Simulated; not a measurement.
B₃C, relaxed as a doublet with UKS r2SCAN-D4/def2-TZVP, starting from the GFN1-xTB geometry. Force threshold 0.02 eV/Å.

The charge 0 doublet is spin-contaminated (final ⟨S²⟩ up to 1.07, 0.75 for a pure state). The structure comes from a short search, and lower isomers may exist.

Start:

Cartesian coordinates in Å:
```
B 0.3936 0.7969 0.6008
B -0.4786 -0.7423 -0.6086
B 0.9592 -0.6133 0.0878
C -0.8743 0.5586 -0.0800
```

Question: Estimate the energy that the relaxation releases and the steps that it takes.

Answer: 15.1 kJ/mol, in 9 steps; 9 s on 4 threads of Arm Neoverse V2 on a shared host. No frequencies were taken in this run, so the end may be a saddle point.

Question: Does the start keep its bonding and symmetry?

Answer: Bonds formed: B1–B2 (atoms count from 1). Point group C2v at the start, C2v at the end, both within 0.05 Å.

Question: Predict the relaxed structure.

Answer: 
```xyz
4

B     0.307    0.690    0.505
B    -0.430   -0.611   -0.517
B     1.099   -0.703    0.101
C    -0.976    0.624   -0.089
```
Bond lengths: 3 × B–B 1.65 to 1.81 Å; 2 × B–C 1.42 Å.
